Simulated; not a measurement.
Reactions of CH7AlSeSi (`[CH3][AlH][SiH2][SeH]`).

Isolated molecules relaxed with PBE0-D4/def2-TZVP; ΔE leaves out vibrations. CCSD(T)/CBS adds triple-zeta CCSD(T) − MP2 to the extrapolated MP2 energy (def2 sets, frozen cores). This one scheme is used for every species. DFT in def2-TZVPP. For Br, Se outer-core shells are correlated without core-valence functions, which leaves a few kJ/mol of doubt a bond. Scalar relativity is left out up to krypton. Each species was taken in one conformer, which may not be the lowest.

| reaction | MP2/CBS(def2) (eV) | PBE0-D4 (eV) | CCSD(T)/CBS(def2) (eV) |
| --- | --- | --- | --- |
| `[CH3][AlH][SiH2][SeH]` + `C#CN` → `NC#C[SeH]` + `[CH3][AlH][SiH3]` | 1.09 | 0.96 | 1.07 |
| `[CH3][AlH][SiH2][SeH]` + `F[SiH2]F` → `F[SiH](F)[SeH]` + `[CH3][AlH][SiH3]` | 0.06 | -0.01 | 0.02 |
| `[CH3][AlH][SiH2][SeH]` + `O[SiH3]` → `[CH3][AlH][O][SiH3]` + `[SiH3][SeH]` | -1.74 | -1.49 | -1.66 |
| `[CH3][AlH][SiH2][SeH]` + `P[SeH]` → `P[Se][SiH2][SeH]` + `[CH3][AlH2]` | -0.77 | -0.53 | -0.62 |
| `[CH3][AlH][SiH2][SeH]` + H₂Se → `[SeH][SeH]` + `[CH3][AlH][SiH3]` | 0.74 | 0.63 | 0.69 |
| `[CH3][AlH][SiH2][SeH]` + PH₃ → `P[SeH]` + `[CH3][AlH][SiH3]` | 0.53 | 0.48 | 0.51 |
| `[CH3][AlH][SiH2][SeH]` + `[SeH][SiH]([SeH])[SeH]` → `[SeH][Si]([SeH])([SeH])[SeH]` + `[CH3][AlH][SiH3]` | -0.08 | -0.05 | -0.03 |
| `[CH3][AlH][SiH2][SeH]` + HBr → `[SeH][SiH2]Br` + `[CH3][AlH2]` | -1.02 | -0.79 | -0.88 |
| `[CH3][AlH][SiH2][SeH]` + NH₃ → `N[SiH2][SeH]` + `[CH3][AlH2]` | -0.54 | -0.34 | -0.45 |
| `[CH3][AlH][SiH2][SeH]` + `N[SiH2][AlH2]` → `N[SiH2][AlH][SeH]` + `[CH3][AlH][SiH3]` | -0.71 | -0.73 | -0.72 |

Largest T1 diagnostic: 0.013, for PH₃.

Wall times of runs on species here (2 to 11 atoms): PBE0-D4/def2-TZVPP single point (23 runs), 0.46 to 19 s each on 2 to 4 threads, plus one NVIDIA H100 GPU for one of the runs; PBE0-D4/def2-TZVP vibrational analysis (21 runs), 3.5 s to 7.7 min each on 2 to 4 threads, plus one NVIDIA H100 GPU for one of the runs. They ran on various AMD EPYC, Arm Neoverse and Intel Xeon processors (where recorded). Some hosts and some GPUs were shared with other jobs. The program was a development build.
